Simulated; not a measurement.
Consider the formal exchange of groups at a C–Se bond: `C[Se][SnH2][Cl]` + `BC=O` → `BC(C)=O` + `[Cl][SnH2][SeH]`.

Calculated with an electronic-structure code (gas phase, PBE0-D4/def2-TZVP geometries, no zero-point term in ΔE). CBS: MP2 limit from def2 TZ/QZ plus the TZ coupled-cluster correction, frozen cores. DFT in def2-TZVPP. def2 core potentials past Kr. For Se, Sn outer-core shells are correlated without core-valence functions, which leaves a few kJ/mol of doubt a bond. Scalar relativity is left out up to krypton. Each species was taken in one conformer, which may not be the lowest. Close contacts that the SMILES don't draw, and that count in the energies: O···B 1.75 Å in `BC(C)=O`.

Q: Is it downhill or uphill in electronic energy at CCSD(T)/CBS, and by how much? (Best estimate.)

A: the program gave: Downhill: ΔE = -47.8 kJ/mol.

Q: What do these levels give: PBE-D4, BLYP, r2SCAN, BHLYP, CCSD(T)/def2-SVP, HF/def2-TZVPP? (An estimate is asked.)

A: the program gave: PBE-D4 -55.0, BLYP -47.6, r2SCAN -58.1, BHLYP -53.3, CCSD(T)/def2-SVP -61.4, HF/def2-TZVPP -44.7 kJ/mol.

Largest T1 diagnostic among the species: 0.021, so the coupled-cluster value is less sure than usual.

At CCSD(T), def2-SVP lies −13.6 kJ/mol from the extrapolated value and def2-TZVPP −0.7 kJ/mol. From BLYP to BHLYP (50 % exact exchange), in def2-TZVPP and without D4, ΔE moves by −5.8 kJ/mol.

Wall-clock times of runs on species here (6 to 9 atoms): PBE-D4/def2-TZVPP single point (4 runs), 1.1 to 2.9 s each; CCSD(T)/def2-SVP single point (4 runs), 0.65 to 11 s each; PBE0-D4/def2-TZVP relaxation (4 runs), 17 to 36 s each; PBE0-D4/def2-TZVP vibrational analysis (4 runs), 29 s to 2.9 min each. They ran on 2 to 4 threads of Arm Neoverse V1 or Arm Neoverse V2 (where recorded). Some hosts were shared, and the program was a development build.
